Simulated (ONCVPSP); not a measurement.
## Pseudopotential generation for Pu (Z = 94): ONCV, LDA (Perdew-Zunger), scalar-relativistic.

```
Element                 : plutonium
Generator               : ONCVPSP 4.0.1
Type                    : optimised norm-conserving Vanderbilt (ONCV)
Functional              : LDA (Perdew-Zunger)
Relativity              : scalar-relativistic
Frozen core             : [Xe] 4f14 5d10
Valence charge          : 16
Reference configuration : 5f6 6s2 6p6 7s2
Partial waves           : 6s+7s: rc 2.76 bohr, ncon 3, nbas 8, qcut 6.3 1/bohr, 3 projectors, debl 1.3 Ha; 6p: rc 2.58 bohr, ncon 4, nbas 8, qcut 7.6 1/bohr, 1 projector; d scattering state at 0.15 Ha: rc 2.82 bohr, ncon 5, nbas 8, qcut 3.6 1/bohr, 2 projectors, debl 1.5 Ha; 5f: rc 2.06 bohr, ncon 5, nbas 10, qcut 8.5 1/bohr, 3 projectors, debl 1.4 Ha
Local potential         : polynomial inside 1.56 bohr (lpopt 5, dvloc0 -1 Ha)
Core correction         : none
```

In the d channel the program set the typed energies aside and used 0.050, 1.550 Ha.

Poles of the logarithmic derivatives, all-electron (AE) and pseudo (PS). s: poles at -1.8, 1.7 (AE) and -1.8, 1.7 (PS) Ha. p: poles at -0.6, 3.4 (AE) and -0.6, 0.8, 3.8 (PS) Ha. d: poles at 0.6, 4.0 (AE) and 0.6, 3.8 (PS) Ha. f: poles at 0.2, 4.9 (AE) and 0.2, 4.9 (PS) Ha. Test radii: s 2.80, p 2.62, d 2.86, f 2.09 bohr.

- Cutoffs needed: 30 Ha and 34 Ha (the cutoffs (Ha) at which the residual kinetic energy of the hardest occupied pseudo-wave falls to 1 and 0.1 mHa per electron)
- Ghost test: no bound ghost flagged; GHOST(+) flagged for p at 20.8 eV, s at 45.5 eV
- Configuration tests: 1 of 4 tests not solved or not reliable

Time and hardware: the ONCVPSP run behind this took 7.3 s of wall time on one thread (processor not recorded).
